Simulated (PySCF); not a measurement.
The PySCF input:
```python
from pyscf import gto, scf, dft

mol = gto.Mole()
mol.atom = '''
    C     2.808608    0.181649    0.679217
    C     1.466081   -0.294951    0.200290
    O     1.189667   -1.457400    0.006689
    O     0.626924    0.713669    0.015478
    C    -0.677584    0.465303   -0.528362
    C    -1.456226    1.769435   -0.455420
    C    -1.434000   -0.647658    0.254024
    O    -2.562244   -1.026480   -0.262298
    H     3.513512    0.120753   -0.148131
    H     2.741842    1.209155    1.021768
    H     3.164166   -0.470532    1.472373
    H    -0.568952    0.136837   -1.569335
    H    -1.528872    2.103176    0.576894
    H    -0.961259    2.539141   -1.041404
    H    -2.455205    1.594793   -0.844589
    H    -0.481103   -1.773595    0.202098
    H    -1.480281   -0.400542    1.340884
'''
mol.basis = 'sto-3g'
mol.charge = 0
mol.spin = 1
mol.verbose = 4
mol.build()

mf = dft.UKS(mol)
mf.xc = 'camb3lyp'
mf.kernel()
```

The C7–H16 bond is stretched here to 1.3 times its length in the GFN2 geometry. What does this run give for the Mulliken (on the basis functions themselves) charges in atom order, number of basis functions, HOMO energy, dipole moment, <S^2>, total energy?


```yaml
Mulliken (on the basis functions themselves) charges in atom order: C1 -0.26, C2 0.27, O3 -0.23, O4 -0.20, C5 0.03, C6 -0.24, C7 -0.03, O8 -0.16, H9 0.10, H10 0.10, H11 0.10, H12 0.09, H13 0.09, H14 0.09, H15 0.09, H16 0.10, H17 0.05
number_of_basis_functions: 49
HOMO energy: -4.76 eV
dipole_moment: 2.51 D
"<S^2>": 0.769
total_energy: -415.782690 Ha
```

These values belong to the state on which the SCF converged, which isn't shown to be the lowest.
